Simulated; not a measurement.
Consider the formal hydrolysis of a Ti–O bond: `C[O][Ti]([SH])([Cl])[Cl]` + H₂O → `[OH][Ti]([SH])([Cl])[Cl]` + CH₃OH.

Gas-phase electronic energies from the program, PBE0-D4/def2-TZVP geometries. CBS: MP2 limit from def2 TZ/QZ plus the TZ coupled-cluster correction, frozen cores. This one scheme is used for every species. DFT in def2-TZVPP. B3LYP here is the variant with VWN-RPA as its local correlation; programs differ in this. For Ti outer-core shells are correlated without core-valence functions, which leaves a few kJ/mol of doubt a bond. Scalar relativity is left out up to krypton. One conformer a species, not always the lowest.

`C[O][Ti]([SH])([Cl])[Cl]`:

Cartesian coordinates in Å:
```
C -1.010 -1.561 0.746
O -0.330 -0.457 0.228
Ti 0.292 1.007 -0.428
S 2.524 0.608 -0.598
Cl -0.570 1.412 -2.408
Cl -0.087 2.701 0.919
H -1.730 -1.926 0.011
H -0.291 -2.351 0.974
H -1.533 -1.272 1.661
H 2.736 1.840 -1.105
```

H₂O:

Z-matrix (Å, degrees):
```
O
H 1 0.960
H 1 0.960 2 105.1
```

`[OH][Ti]([SH])([Cl])[Cl]`:

```xyz
7

O    -0.515   -1.368   -0.929
Ti    0.259   -0.115    0.005
S    -1.459    1.121    0.820
Cl    1.443   -0.927    1.661
Cl    1.535    1.146   -1.248
H    -0.665   -1.789   -1.776
H    -0.598    1.932    1.468
```

CH₃OH:

```xyz
6

C    -0.208    0.018   -0.289
O     0.510   -0.597    0.756
H    -0.675   -0.779   -0.868
H     0.442    0.591   -0.961
H    -1.001    0.680    0.082
H     0.932    0.087    1.280
```

(1) Is it downhill or uphill in electronic energy at CCSD(T)/CBS, and by how much? (An estimate is asked.)

(2) What do these levels give: r2SCAN-D4, B3LYP-D4, ωB97X-V, PBE, HF/def2-TZVPP, CCSD/def2-TZVPP, CCSD(T)/def2-TZVPP, HF/def2-QZVPP, MP2/def2-QZVPP, HF/CBS(def2), MP2/CBS(def2), CCSD/CBS(def2)? (An estimate is asked.)

Largest T1 diagnostic among the species: 0.026, so the coupled-cluster value is less sure than usual.

Answers

(1) The program gave: Uphill: ΔE = +30.9 kJ/mol.

(2) The program gave: r2SCAN-D4 25.7, B3LYP-D4 27.4, ωB97X-V 22.9, PBE 23.5, HF/def2-TZVPP 19.6, CCSD/def2-TZVPP 27.5, CCSD(T)/def2-TZVPP 31.0, HF/def2-QZVPP 19.5, MP2/def2-QZVPP 35.9, HF/CBS(def2) 19.5, MP2/CBS(def2) 35.8, CCSD/CBS(def2) 27.3 kJ/mol.

The D4 term adds +4.6 kJ/mol with B3LYP and +3.0 kJ/mol with PBE0; it sums over pairs of atoms, weighted by their polarisabilities, and B3LYP, whose exchange is more repulsive, gets the larger term. In def2-TZVPP, CCSD(T) changes the Hartree–Fock value by +11.5 kJ/mol (the triples alone add +3.6 kJ/mol) and MP2 changes it by +16.4 kJ/mol.

Wall times of runs on species here (3 to 10 atoms): PBE0-D4/def2-TZVPP single point (4 runs), 0.2 to 4.4 s each on 2 to 4 threads, plus one NVIDIA H100 GPU for one of the runs; wB97X-V/def2-TZVPP single point (4 runs), 0.5 to 12 s each on 2 to 4 threads, plus one NVIDIA H100 GPU for one of the runs; MP2/def2-QZVPP single point (2 runs), 8.5 to 19 s each on 2 to 4 threads, plus one NVIDIA H100 GPU for one of the runs; CCSD(T)/def2-QZVPP single point (2 runs), 1.4 to 87 s each on 2 threads. They ran on AMD EPYC 7R13 or Arm Neoverse V2 (where recorded). Some hosts and some GPUs were shared with other jobs. The program was a development build.
